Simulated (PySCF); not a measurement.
RuCp(CO)2(SCN), C8H5NO2RuS (singlet state).
Structure used (PBE0-D3(BJ)/def2-SVP), in Å, numbered top down from 1:
```xyz
18
C8H5NO2RuS angstrom
Ru    -0.0715    0.4500   -0.5109
C      0.7721   -0.7417    1.1873
C     -0.5967   -1.0969    1.0524
C     -1.3967    0.0590    1.2646
C     -0.5071    1.1500    1.5469
C      0.8274    0.6589    1.5031
H      1.6160   -1.4203    1.0739
H     -0.9590   -2.0852    0.7716
H     -2.4837    0.1007    1.2374
H     -0.8015    2.1741    1.7732
H      1.7293    1.2385    1.6946
C      1.4785    0.7405   -1.5138
O      2.4464    0.9165   -2.0935
C     -0.9444    1.8477   -1.3911
O     -1.4841    2.7306   -1.8786
S     -0.8192   -1.0871   -2.2071
C      0.2174   -2.3635   -1.8512
N      0.9205   -3.2548   -1.5809
```

Computed at PBE0/pcSseg-1 (def2-TZVP on Ru) (PySCF, non-relativistic but for the core potentials past Kr), with Q(17O) = −0.0256 b, Q(33S) = −0.0678 b, Q(14N) = 0.02044 b: O13, 17O (I = 5/2): χzz = -1.143 MHz, η = 0.837; O15, 17O (I = 5/2): χzz = -1.152 MHz, η = 0.613; S16, 33S (I = 3/2): χzz = 41.12 MHz, η = 0.839; N18, 14N (I = 1): χzz = -3.870 MHz, η = 0.359.

(1) Find the zero-field quadrupole resonance frequencies of 17O at O13.

(2) Where would the pure quadrupole (NQR) lines of 17O at O15 fall for the rigid, isolated species?

(3) Where would the pure quadrupole (NQR) lines of 33S at S16 fall for the rigid, isolated species?

(4) Find the zero-field quadrupole resonance frequencies of 14N at N18.

Answers

(1) From the eigenvalues of H = χ/[4I(2I − 1)] × [3Iz² − I(I + 1) + η(Ix² − Iy²)], steps between neighbouring levels, labelled as for η = 0: ±1/2↔±3/2 0.271 MHz, ±3/2↔±5/2 0.311 MHz (oxygen bonded to C).

(2) From the eigenvalues of H = χ/[4I(2I − 1)] × [3Iz² − I(I + 1) + η(Ix² − Iy²)], steps between neighbouring levels, labelled as for η = 0: ±1/2↔±3/2 0.232 MHz, ±3/2↔±5/2 0.325 MHz (oxygen bonded to C).

(3) From ν = (|χ|/2)√(1 + η²/3): ν = 22.84 MHz (sulfur bonded to C and Ru).

(4) From ν± = (3/4)|χ|(1 ± η/3) and ν0 = |χ|η/2: ν+ 3.250 MHz, ν− 2.556 MHz, ν0 0.694 MHz (nitrogen bonded to C).

In a crystal, neighbours and librations shift these lines. Atoms past krypton carry effective core potentials; spin–orbit coupling is left out. With a basis this small, the couplings can be 20 % off.

Cost: the PBE0/pcSseg-1 Ru:def2-TZVP NMR shielding run behind this (18 atoms in its input) took 6.1 min of wall time on one thread of Intel Xeon at 2.5 GHz, with a peak memory of 1.6 GiB. The host was shared with other jobs.
